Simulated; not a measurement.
A set of 12 reactions (silylene extrusion), with CCSD(T)/CBS values in kJ/mol:

| reaction | ΔE |
| --- | --- |
| `CB[SiH2]Cl` → `CBCl` + `[SiH2]` | 207.0 |
| `[AlH2][NH][SiH2]Br` → `[NH2][AlH2]` + `[SiH]Br` | 261.8 |
| `[AlH3-][O+]([SiH3])[SiH3]` → `[AlH3-][OH+][SiH3]` + `[SiH2]` | 328.2 |
| `O=CC[SiH](O)Cl` → `CC=O` + `O[Si]Cl` | 142.8 |
| `O[Si](O)(F)[SiH2]F` → `O[Si]O` + `F[SiH2]F` | 121.0 |
| `CC([SiH3])I` → `CCI` + `[SiH2]` | 231.5 |
| `C=C[SiH](F)O[SiH3]` → `C=C` + `F[Si]O[SiH3]` | 153.2 |
| `C[SiH2]BBr` → `BBr` + `C[SiH]` | 220.3 |
| `C[Si](O)(F)F` → `C[Si]F` + `OF` | 906.3 |
| `N[Si@H](F)S[Si@@H](N)O` → `N[Si]O` + `N[SiH](F)S` | 216.0 |
| `C[Si](O)(Cl)C#N` → `C[Si]Cl` + `N#CO` | 436.3 |
| `[AlH2][SiH2]S` → `[AlH2][SH]` + `[SiH2]` | 171.4 |

Gas-phase electronic energies from the program, PBE0-D4/def2-TZVP geometries. CCSD(T)/CBS is the MP2 limit (def2-TZVPP, def2-QZVPP) plus CCSD(T) − MP2 in def2-TZVPP, frozen cores. This one scheme is used for every species. DFT in def2-TZVPP. B3LYP here is the variant with VWN-RPA as its local correlation; programs differ in this. def2 core potentials past Kr. For Br, I outer-core shells are correlated without core-valence functions, which leaves a few kJ/mol of doubt a bond. Scalar relativity is left out up to krypton. Each species was taken in one conformer, which may not be the lowest.

(1) Give the mean, mean absolute and largest difference (level minus CCSD(T)/CBS, kJ/mol) for: PBE-D4, r2SCAN-D4, PBE0-D4, B3LYP-D4, ωB97M-V, B2PLYP, PBE, r2SCAN, B3LYP, HF/def2-TZVPP, MP2/def2-TZVPP, SCS-MP2/def2-TZVPP, CCSD(T)/def2-TZVPP, HF/def2-QZVPP. (Estimate.)

The largest T1 diagnostic in the set is 0.015, for `O[Si]O` (customary mark 0.02).

CCSD(T)/CBS is a level of theory with its own doubt, and the functionals carry their triple-zeta basis error, so these figures describe this set and don't rank the functionals.

Answers

(1) The program gave:
```json
{"level": "PBE-D4", "mean": "-10.3", "mean absolute": "16.3", "largest": "-63.7"}
{"level": "r2SCAN-D4", "mean": "12.7", "mean absolute": "13.2", "largest": "20.9"}
{"level": "PBE0-D4", "mean": "5.1", "mean absolute": "11.5", "largest": "21.6"}
{"level": "B3LYP-D4", "mean": "-10.7", "mean absolute": "10.7", "largest": "-31.4"}
{"level": "ωB97M-V", "mean": "-10.6", "mean absolute": "10.6", "largest": "-21.7"}
{"level": "B2PLYP", "mean": "-11.4", "mean absolute": "11.4", "largest": "-15.7"}
{"level": "PBE", "mean": "-20.4", "mean absolute": "21.8", "largest": "-70.4"}
{"level": "r2SCAN", "mean": "10.0", "mean absolute": "11.2", "largest": "19.0"}
{"level": "B3LYP", "mean": "-26.8", "mean absolute": "26.8", "largest": "-42.1"}
{"level": "HF/def2-TZVPP", "mean": "-12.0", "mean absolute": "17.2", "largest": "-32.0"}
{"level": "MP2/def2-TZVPP", "mean": "11.8", "mean absolute": "11.9", "largest": "31.7"}
{"level": "SCS-MP2/def2-TZVPP", "mean": "0.0", "mean absolute": "4.2", "largest": "8.0"}
{"level": "CCSD(T)/def2-TZVPP", "mean": "-7.2", "mean absolute": "7.2", "largest": "-12.8"}
{"level": "HF/def2-QZVPP", "mean": "-11.1", "mean absolute": "17.1", "largest": "35.6"}
```

Wall-clock times of runs on species here (3 to 14 atoms): PBE-D4/def2-TZVPP single point (33 runs), 0.3 to 8 s each on 2 to 4 threads, plus one NVIDIA H100 GPU for 2 of the runs; B3LYP-D4/def2-TZVPP single point (33 runs), 0.3 to 12 s each on 2 to 4 threads, plus one NVIDIA H100 GPU for 2 of the runs; B97M-V/def2-TZVPP single point (28 runs), 0.65 to 17 s each on 2 to 4 threads, plus one NVIDIA H100 GPU for one of the runs; CCSD(T)/def2-TZVPP single point (33 runs), 0.35 s to 6.1 min each on 2 to 4 threads, plus one NVIDIA H100 GPU for 4 of the runs; MP2/def2-QZVPP single point (17 runs), 4.6 to 47 s each on 2 to 4 threads, plus one NVIDIA H100 GPU for 3 of the runs; PBE0-D4/def2-TZVP vibrational analysis (27 runs), 0.9 s to 4.9 min each on 2 to 4 threads, plus one NVIDIA H100 GPU for one of the runs. They ran on various AMD EPYC, Arm Neoverse and Intel Xeon processors (where recorded). Some hosts and some GPUs were shared with other jobs. The program was a development build.
